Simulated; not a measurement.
The numbers are results of B3LYP-D3(BJ)/def2-SVP // PBE-D3(BJ)/def2-SVP run with an electronic-structure code, not measurements. All species are isolated molecules in the gas phase. One relaxed conformer stands for a flexible species; it need not be the lowest. B3LYP has the VWN-RPA correlation part, as in Gaussian.  In the def2 sets, heavy atoms carry core potentials.

Reference species: football cage [(HSn)11(tert-butylSn)O14(OH)6]2+, five-coordinate site (charge +2, multiplicity 1).

```json
{
 "LUMO": "-7.57 eV",
 "HOMO–LUMO gap": "4.72 eV",
 "HOMO": "-12.30 eV"
}
```

Changed species: football cage [(HSn)11(trifluoromethylSn)O14(OH)6]2+, five-coordinate site (Y = trifluoromethyl; the reference has Y = tert-butyl).

Q: Give the shifts of the LUMO, HOMO–LUMO gap and HOMO.

A: the LUMO falls by 0.33 eV, to -7.90 eV; the HOMO–LUMO gap increases by 0.70 eV, to 5.42 eV; the HOMO drops by 1.02 eV, to -13.32 eV.
